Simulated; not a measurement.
Lu42+, 29 electrons, occupied as [Ar] 3d10 4s1. Calculated with a radial shooting solver on a logarithmic mesh with Libxc functionals: scalar-relativistic Kohn-Sham, PBE, spin-unpolarised, spherical densities, finite nucleus; Fermi nuclear charge, rms radius 5.37 fm.

Radial electron density D(r) = 4 pi r^2 rho(r):

```
   r/bohr * D(r) (the largest magnitude, 125, reaches the edge; | marks zero)
 0.001142 |  *
  0.00144 |    *
 0.001831 |      *
 0.002327 |         *
 0.002958 |             *
 0.003761 |                 *
 0.004743 |                       *
 0.006029 |                             *
 0.007665 |                                   *
 0.009744 |                                       *
  0.01239 |                                         *
  0.01575 |                                        *
  0.01986 |                                      *
  0.02525 |                                    *
  0.03209 |                                      *
   0.0408 |                                             *
  0.05186 |                                                     *
  0.06541 |                                                      *
  0.08315 |                                               *
   0.1057 |                                        *
   0.1344 |                                          *
   0.1708 |                                              *
   0.2154 |                                      *
   0.2739 |                   *
   0.3482 |      *
   0.4426 | *
   0.5626 |*
   0.7096 *
    0.902 *
    1.147 *
```

D(r) has 3 maxima, at r = 0.0131, 0.0594, 0.168 bohr, and minima at 0.0257, 0.112 bohr, inside which lie 1.93, 11.18 electrons.

Run time: the run behind this took 0.11 s (wall time) on one thread (processor not recorded).
